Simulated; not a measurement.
Th+, 89 electrons, occupied as [Rn] 5f0.5 6d0.5 7s2 (fractional occupations, a model configuration).

All-electron calculation, non-relativistic Kohn-Sham, PBE, spin-polarised, spherical densities, point nucleus; open shells are filled with parallel spins first (spin-orbit coupling, left out, can overturn this in heavy ions); relativity is left out, which matters for an element this heavy. Program: a radial shooting solver on a logarithmic mesh with Libxc functionals.

Energy parts (eV):
part                       energy
total                  -662961.96
kinetic                 662825.61
electron-nucleus      -1571974.65
Hartree                 257601.30
exchange-correlation    -11414.23

Orbitals (lengths in bohr, moments of r in powers of bohr):
orbital  occ.  eigenvalue (eV)   <1/r>      <r^2>
1s up       1        -95968.87   89.44  0.0003772
1s down     1        -95968.87   89.44  0.0003772
2s up       1        -16567.03   21.18   0.005804
2s down     1        -16567.02   21.18   0.005804
2p up       3        -16014.91   21.23   0.004264
2p down     3        -16014.90   21.23   0.004264
3s up       1        -4145.005   8.322    0.03511
3s down     1        -4144.944   8.322    0.03511
3p up       3        -3876.519   8.285    0.03207
3p down     3        -3876.463   8.285    0.03207
3d up       5        -3375.074   8.233    0.02433
3d down     5        -3375.030   8.233    0.02433
4s up       1        -1035.362   3.747     0.1594
4s down     1        -1035.335   3.747     0.1594
4p up       3        -912.6577   3.669     0.1605
4p down     3        -912.6280   3.669     0.1605
4d up       5        -684.3292   3.514     0.1606
4d down     5        -684.2927   3.514     0.1606
4f up       7        -369.3044   3.265     0.1549
4f down     7        -369.2500   3.265     0.1548
5s up       1        -231.0553   1.717     0.6888
5s down     1        -230.8047   1.718     0.6884
5p up       3        -184.6056   1.627     0.7570
5p down     3        -184.3366   1.628     0.7565
5d up       5        -104.1458   1.424     0.9658
5d down     5        -103.8353   1.425     0.9648
5f up     0.5         -16.6418  0.9427      2.333
5f down     0         -16.2451  0.9438      2.331
6s up       1         -42.7604  0.7435      3.346
6s down     1         -42.3278  0.7437      3.346
6p up       3         -29.6311  0.6618      4.194
6p down     3         -29.1967  0.6617      4.199
6d up     0.5         -11.0274  0.4691      8.441
6d down     0         -10.6579  0.4656      8.604
7s up       1          -8.8650  0.2992      19.27
7s down     1          -8.6938  0.2959      19.62

The highest occupied level is 7s down at -8.694 eV. The configuration is held as typed, so some empty levels lie below it. The density falls to 0.001 e/bohr^3 at r = 5.34 bohr. Virial ratio -V/T = 2.00021. The spin density at the nucleus is -0.0868 e/bohr^3 (1s 0.0001, 2s -0.0276, 3s -0.0718, 4s 0.0377, 5s -0.3546, 6s -0.0537, 7s 0.3829).

Time and hardware: the calculation behind this took 0.27 s (wall time) on one thread (processor not recorded).
